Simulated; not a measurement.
Consider the redistribution: `B[O][AlH][BH2]` + `[CH3][AlH][C]#N` → `[BH2][AlH][AlH][CH3]` + `BOC#N`.

Program: an electronic-structure code. Geometries: PBE0-D4/def2-TZVP. ΔE: electronic, gas phase. CBS: MP2 limit from def2 TZ/QZ plus the TZ coupled-cluster correction, frozen cores. This one scheme is used for every species. DFT in def2-TZVPP. Each species was taken in one conformer, which may not be the lowest.

| level | ΔE (kJ/mol) |
| --- | --- |
| CAM-B3LYP-D4 | 322.5 |
| ωB97M-V | 326.9 |
| HF/CBS(def2) | 335.3 |
| MP2/CBS(def2) | 342.3 |

(1) What does CCSD(T)/CBS give? (An estimate is asked.)

Largest T1 diagnostic among the species: 0.016.

Results:

(1) The calculation gave: +323.3 kJ/mol. The listed levels differ from it by -0.8, 3.6, 12.0, 19.0 kJ/mol.

From r2SCAN to r2SCAN0 (25 % exact exchange), in def2-TZVPP and without D4, ΔE moves by +4.8 kJ/mol. At CCSD(T), def2-SVP lies −13.5 kJ/mol from the extrapolated value and def2-TZVPP −5.8 kJ/mol.

CCSD(T)/CBS has its own doubt, a few kJ/mol and more with outer-core shells, so smaller differences from it don't rank the levels.

Wall-clock times of runs on species here (6 to 11 atoms): CCSD(T)/def2-SVP single point (4 runs), 1.3 to 3.8 s each; PBE0-D4/def2-TZVP vibrational analysis (4 runs), 47 s to 3.4 min each. They ran on 2 threads of various AMD EPYC and Arm Neoverse processors. The hosts were shared, so the times are rough. The program was a development build.
